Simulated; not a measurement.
Molecular dynamics of CH4BFSi

The input (input.yaml):

```yaml
crystal:
  periodic: [false, false, false]
  atoms:
    - { symbol: C, position_ang: [0.144817, 1.123801, -0.508812] }
    - { symbol: Si, position_ang: [-0.874948, -0.2149, 0.465826] }
    - { symbol: B, position_ang: [0.055962, -1.89636, 0.237004] }
    - { symbol: F, position_ang: [0.219431, -3.166369, -0.016545] }
    - { symbol: H, position_ang: [-0.435883, 2.069158, -0.487812] }
    - { symbol: H, position_ang: [0.26277, 0.826786, -1.569839] }
    - { symbol: H, position_ang: [1.141539, 1.309124, -0.065777] }
    - { symbol: H, position_ang: [-0.513689, -0.05123, 1.945945] }
basis:
  gaussian: { orbitals: cc-pVDZ }
hamiltonian:
  xc: revpbe
  dispersion: d4
md:
  timestep: 1.0
  n_steps: 150
  ensemble: nve
  temperature: 700.0
  initial_velocities: maxwell_boltzmann
  seed: 169863
```

Launched with:

```bash
$ dft run input.yaml --threads 1 --pin off --max-ram 2048MiB --backend cpu --events-out ev --progress --plain --runs-dir out
```

It starts from a relaxed structure.

Output, in part (step lines, the closing report, with atoms numbered from 0):

```
md step     0: t =     0.00 fs  T =   700.0 K  F+E_penalty+E_count = -12369.60396821 eV  E_kin = 0.542892 eV  conserved = -12369.06107622 eV  (28 SCF iters)
[... lines left out ...]
Total energy: -12369.28206157 eV, -454.5627315622 hartree
Atom 0 at     0.191901     1.201218    -0.432676 Å, force    -1.219437    -0.227506    -1.349511 eV/Å
Atom 1 at    -0.884927    -0.195173     0.429800 Å, force    -0.324471    -0.550914    -1.298430 eV/Å
Atom 2 at    -0.027869    -1.924221     0.016837 Å, force    -0.108116     0.493998     0.503913 eV/Å
Atom 3 at     0.250403    -3.198597     0.119629 Å, force    -0.155541     0.091182    -0.259409 eV/Å
Atom 4 at    -0.397103     2.161446    -0.273167 Å, force     0.806058    -0.588241    -0.063457 eV/Å
Atom 5 at     0.048037     0.923757    -1.564478 Å, force     0.328856     0.503816     1.558813 eV/Å
Atom 6 at     1.266169     1.260186    -0.199845 Å, force     0.041865     0.196771     0.123038 eV/Å
Atom 7 at    -0.430085    -0.757452     1.751118 Å, force     0.630787     0.080894     0.785044 eV/Å
Dipole moment:     0.256150    -0.039810    -0.131851 e Å
```

The steps, from the saved trajectory:

| time (fs) | T (K) | potential energy less start (eV) | conserved less start (meV/atom) |
| --- | --- | --- | --- |
| 0 | 700 | 0.000 | 0.00 |
| 5 | 406 | 0.234 | 0.80 |
| 10 | 381 | 0.249 | 0.20 |
| 15 | 233 | 0.370 | 1.07 |
| 20 | 236 | 0.370 | 1.34 |
| 25 | 369 | 0.266 | 1.16 |
| 30 | 276 | 0.343 | 1.75 |
| 35 | 331 | 0.297 | 1.30 |
| 40 | 322 | 0.302 | 1.08 |
| 45 | 318 | 0.307 | 1.30 |
| 50 | 341 | 0.284 | 0.73 |
| 55 | 344 | 0.283 | 0.90 |
| 60 | 416 | 0.226 | 0.66 |
| 65 | 366 | 0.261 | 0.32 |
| 70 | 347 | 0.280 | 0.75 |
| 75 | 410 | 0.228 | 0.32 |
| 80 | 458 | 0.192 | 0.56 |
| 85 | 422 | 0.223 | 0.93 |
| 90 | 307 | 0.312 | 0.84 |
| 95 | 194 | 0.405 | 1.54 |
| 100 | 240 | 0.369 | 1.62 |
| 105 | 300 | 0.323 | 1.57 |
| 110 | 387 | 0.255 | 1.50 |
| 115 | 390 | 0.250 | 1.18 |
| 120 | 265 | 0.344 | 0.78 |
| 125 | 299 | 0.318 | 0.84 |
| 130 | 415 | 0.224 | 0.33 |
| 135 | 477 | 0.175 | 0.19 |
| 140 | 425 | 0.217 | 0.46 |
| 145 | 367 | 0.260 | 0.23 |
| 150 | 294 | 0.322 | 0.89 |

All steps were run. The conserved energy stayed within 1.9 meV per atom of its start (net change 0.89 meV per atom), so the integration is sound. Over the second half the temperature averaged 0.49 of the 700 K drawn at the start: a run that starts near a minimum puts about half its kinetic energy into the potential. A run of 0.15 ps of so small a system gives no equilibrium averages.

The same pairs are bonded in the first frame and the last. Pairs count as bonded within 1.25 times the sum of covalent radii (0.12 Å more for H–H).

Last frame:

```xyz
8
Properties=species:S:1:pos:R:3
C 0.192 1.201 -0.433
Si -0.885 -0.195 0.430
B -0.028 -1.924 0.017
F 0.250 -3.199 0.120
H -0.397 2.161 -0.273
H 0.048 0.924 -1.565
H 1.266 1.260 -0.200
H -0.430 -0.757 1.751
```

Time of the run: 5.1 min on 1 thread of Arm Neoverse V1 (shared host), peak memory 0.11 GiB.
